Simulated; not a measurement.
Consider the formal exchange of groups at a Ge–F bond: `[F][GeH2][SiH3]` + `BC` → `B[CH2][GeH2][SiH3]` + H–F.

Program: an electronic-structure code. Geometries: PBE0-D4/def2-TZVP. ΔE: electronic, gas phase. CCSD(T)/CBS is the MP2 limit (def2-TZVPP, def2-QZVPP) plus CCSD(T) − MP2 in def2-TZVPP, frozen cores. This one scheme is used for every species. DFT in def2-TZVPP. B3LYP here is the variant with VWN-RPA as its local correlation; programs differ in this. For Ge outer-core shells are correlated without core-valence functions, which leaves a few kJ/mol of doubt a bond. Scalar relativity is left out up to krypton. Each species was taken in one conformer, which may not be the lowest.

```tsv
level	ΔE (kcal/mol)	difference from CCSD(T)/CBS
PBE-D4	9.2	0.6
r2SCAN-D4	11.7	3.1
PBE0-D4	9.2	0.6
B3LYP-D4	13.2	4.6
ωB97X-V	13.7	5.1
ωB97M-V	11.6	3.0
B2PLYP	14.0	5.4
PBE	11.4	2.8
r2SCAN	12.3	3.7
PBE0	11.1	2.5
B3LYP	16.7	8.1
HF/def2-TZVPP	22.0	13.4
MP2/def2-TZVPP	7.6	-1.0
SCS-MP2/def2-TZVPP	11.2	2.6
CCSD/def2-TZVPP	10.8	2.2
CCSD(T)/def2-TZVPP	9.2	0.6
HF/def2-QZVPP	22.7	14.1
MP2/def2-QZVPP	7.5	-1.1
SCS-MP2/def2-QZVPP	11.3	2.7
HF/CBS(def2)	22.8	14.2
MP2/CBS(def2)	7.0	-1.6
CCSD/CBS(def2)	10.3	1.7
CCSD(T)/CBS	8.6	0
```

Largest T1 diagnostic among the species: 0.012.

In def2-TZVPP, CCSD(T) changes the Hartree–Fock value by −12.8 kcal/mol (the triples alone add −1.7 kcal/mol) and MP2 changes it by −14.4 kcal/mol. The D4 term adds −3.5 kcal/mol with B3LYP and −1.9 kcal/mol with PBE0; it sums over pairs of atoms, weighted by their polarisabilities, and B3LYP, whose exchange is more repulsive, gets the larger term.

CCSD(T)/CBS has its own doubt, a few kJ/mol and more with outer-core shells, so smaller differences from it don't rank the levels.

Wall-clock times of runs on species here (2 to 13 atoms): PBE-D4/def2-TZVPP single point (4 runs), 0.2 to 3.5 s each on 2 to 4 threads; B97M-V/def2-TZVPP single point (3 runs), 0.45 to 7 s each on 2 threads; wB97M-V/def2-TZVPP single point (4 runs), 0.55 to 17 s each on 2 to 4 threads; PBE0-D4/def2-TZVP vibrational analysis (3 runs), 1.2 to 82 s each on 2 threads. They ran on AMD EPYC 7R13 or Arm Neoverse V1 (where recorded). Some hosts were shared, so the times are rough. The program was a development build.
